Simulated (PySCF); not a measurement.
Species: C₅H₉Cl₃Si₂.
Atom-mapped SMILES: `[Cl:1][CH:2]([Cl:3])[Si@@H:4]([Cl:5])[SiH:6]1[CH2:7][CH:8]=[CH:9][CH2:10]1`

Cartesian coordinates in Å at the GFN2-xTB level; atoms count from 1:
```xyz
19
C5H9Cl3Si2 angstrom
Cl    -4.5300   -0.9902   -1.0411
C     -3.1246   -0.6712    0.0010
Cl    -2.4172   -2.2150    0.5273
Si    -1.7876    0.3685   -0.9467
Cl    -2.6602    2.1690   -1.1975
Si     0.1163    0.4497    0.3857
C      1.5112    1.5160   -0.3797
C      2.6523    0.5580   -0.5545
C      2.4886   -0.7063   -0.2102
C      1.1680   -1.1482    0.3449
H     -3.5111   -0.1912    0.8999
H     -1.7426   -0.2693   -2.2645
H     -0.1513    0.8712    1.7772
H      1.8210    2.3457    0.2567
H      1.2465    1.9571   -1.3429
H      3.5803    0.9356   -0.9582
H      3.2736   -1.4414   -0.3109
H      1.3107   -1.5912    1.3308
H      0.7463   -1.9376   -0.2793
```

Probes without a nucleus sit at each ring's centroid and 1 Å off its mean plane on both sides; NICS is minus the shielding there, NICSzz its component along the normal. Level: GIAO PBE0/pcSseg-1 (PySCF, non-relativistic, gas phase) on the GFN2-xTB geometry, one conformer.

Ring bond lengths (Å), with Mayer bond orders in brackets: Si6–C7 1.915 (0.89), C7–C8 1.500 (1.04), C8–C9 1.321 (1.92), C9–C10 1.499 (1.04), C10–Si6 1.913 (0.88).

Task: What do the NICS probes read (ppm)?

Result: 
```tsv
ring	type	NICS(0)	NICS(1), two faces	NICS(1)zz, two faces	rms pucker (Å)	centre to ring atoms, mean (Å)
Si6–C7–C8–C9–C10	5-membered ring with Si; formal bonds 1 double, 4 single	-2.4	-3.0 / -2.9	-1.3 / -2.2	0.01	1.38
```

Task: What do they say, and how far can they be read as aromaticity?

Result: 
- Si6–C7–C8–C9–C10: mean NICS(1)zz -1.8 ppm, near zero. Si6, C7, C10 have four or more neighbours, so the value isn't read as a sign of a π ring current.

Time and hardware: the PBE0/pcSseg-1 NMR shielding run behind this (19 atoms in its input) took 2.5 min of wall time on one thread of Arm Neoverse N1, with a peak memory of 1.1 GiB. The host was shared with other jobs.
